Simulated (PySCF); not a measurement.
trisilylphosphine (H$_{9}$PSi$_{3}$), singlet, at a GFN2-xTB geometry. Base run: M062X/def2-SV(P) (PySCF).

Geometry (Å):
```xyz
13

Si    -0.7315     1.8231    -0.4079
P      0.1882    -0.1735    -0.7373
Si     1.8647    -0.1624     0.7221
Si    -1.2753    -1.5297     0.2423
H      0.2366     2.8145    -0.8700
H     -1.0548     2.0712     1.0004
H     -1.9551     1.8602    -1.2049
H      2.8230     0.8366     0.2557
H      2.4434    -1.5036     0.7095
H      1.4289     0.1719     2.0814
H     -0.6847    -2.8657     0.2316
H     -2.4968    -1.4798    -0.5572
H     -1.5750    -1.1361     1.6224
```
Charge 0, spin multiplicity 1.
All else is at PySCF's defaults.
Base energy -1214.75911 Eh.

The base run was repeated with changes; each row names its change, and settings that it needs were set with it.

| change | ΔE vs base (eV) | <S^2> | SCF cycles | outcome |
|---|---|---|---|---|
| base | 0.00 | 0.000 | 9 | converged |
| charge = 0; multiplicity = 5 | - | - | 50 | not converged |
| reference = unrestricted | 0.00 | 0.000 | 9 | converged |
| charge = -1; multiplicity = 2 | 1.68 | 0.754 | 12 | converged |
| charge = 1; multiplicity = 2; reference = restricted open-shell | 8.95 | 0.750 | 10 | converged |
| charge = 1; multiplicity = 4 | 16.36 | 3.757 | 35 | converged |
| charge = 1; multiplicity = 4; reference = restricted open-shell | 16.41 | 3.750 | 27 | converged |
| charge = 0; multiplicity = 3; reference = restricted open-shell | 5.81 | 2.000 | 11 | converged |
| charge = 2; multiplicity = 1 | 24.77 | 0.000 | 10 | converged |
| charge = 1; multiplicity = 2 | 8.92 | 0.755 | 11 | converged |
| charge = 0; multiplicity = 3 | 5.77 | 2.005 | 12 | converged |

Open shells are given as the SCF converged; they aren't shown to be the lowest states, and a large step between rows can be another state.

All states are at the same geometry, so the differences are vertical. Another spin state of an ion may lie lower. Anions depend strongly on diffuse functions, and one that lies above the neutral species isn't bound at this level. A row whose <S^2> is well above S(S+1) is a mixture of spin states.
